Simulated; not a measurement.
A structure relaxed at PBE0-D4/def2-TZVP, charge 0, multiplicity 1:

```xyz
11

C    -0.022    0.678    1.536
As   -0.219    1.003   -0.401
Si   -0.838   -1.205   -0.982
S     1.919    0.686   -1.028
H     0.559   -0.220    1.742
H    -1.019    0.580    1.970
H     0.476    1.542    1.975
H    -0.934   -1.307   -2.459
H    -2.165   -1.504   -0.376
H     0.159   -2.183   -0.469
H     2.083    1.929   -1.507
```

Problem. Give its formula and SMILES.

Solution. CH7AsSSi, `C[As]([SiH3])S`.

Problem. Summarise the bond lengths by kind.

Solution. 1 × As–C 1.974 Å; 3 × C–H 1.089 to 1.092 Å; 1 × As–Si 2.365 Å; 1 × As–S 2.251 Å; 3 × H–Si 1.484 to 1.489 Å; 1 × H–S 1.342 Å.

All numbers were calculated with an electronic-structure code.

Wall time of a run on this molecule: PBE0-D4/def2-TZVP vibrational analysis, 5.3 min. It ran on 4 threads of Intel Xeon Platinum 8259CL. Shared host; development build.
